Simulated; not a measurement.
Consider the substitution at a C–N bond: `NCN` + `O[SiH](O)F` → `NCO[SiH](O)F` + NH₃.

Calculated with an electronic-structure code (gas phase, PBE0-D4/def2-TZVP geometries, no zero-point term in ΔE). CCSD(T)/CBS is the MP2 limit (def2-TZVPP, def2-QZVPP) plus CCSD(T) − MP2 in def2-TZVPP, frozen cores. This one scheme is used for every species. DFT in def2-TZVPP. One conformer a species, not always the lowest.

| level | ΔE (kJ/mol) | difference from CCSD(T)/CBS |
| --- | --- | --- |
| r2SCAN-D4 | -2.2 | -3.8 |
| PBE0-D4 | 0.8 | -0.8 |
| ωB97X-V | -1.0 | -2.6 |
| ωB97M-V | -0.2 | -1.8 |
| B2PLYP | 0.3 | -1.3 |
| PBE | 2.1 | 0.5 |
| r2SCAN | -1.1 | -2.7 |
| PBE0 | 3.5 | 1.9 |
| MP2/def2-TZVPP | 2.2 | 0.6 |
| SCS-MP2/def2-TZVPP | 1.2 | -0.4 |
| CCSD/def2-TZVPP | 1.2 | -0.4 |
| CCSD(T)/def2-TZVPP | 0.3 | -1.3 |
| MP2/def2-QZVPP | 2.9 | 1.3 |
| HF/CBS(def2) | -0.5 | -2.1 |
| MP2/CBS(def2) | 3.5 | 1.9 |
| CCSD/CBS(def2) | 2.5 | 0.9 |
| CCSD(T)/CBS | 1.6 | 0 |

Largest T1 diagnostic among the species: 0.011.

The D4 term adds −3.9 kJ/mol with B3LYP and −2.6 kJ/mol with PBE0; it sums over pairs of atoms, weighted by their polarisabilities, and B3LYP, whose exchange is more repulsive, gets the larger term.

B3LYP here is the variant with VWN-RPA as its local correlation; programs differ in this.

CCSD(T)/CBS has its own doubt, a few kJ/mol and more with outer-core shells, so smaller differences from it don't rank the levels.

Wall times of runs on species here (4 to 12 atoms): PBE0-D4/def2-TZVPP single point (4 runs), 0.46 to 4.1 s each on 2 to 4 threads; PBE0-D4/def2-TZVP vibrational analysis (3 runs), 7.5 to 65 s each on 2 threads. They ran on AMD EPYC 7R13 or Arm Neoverse V1 (where recorded). Some hosts were shared, so the times are rough. The program was a development build.
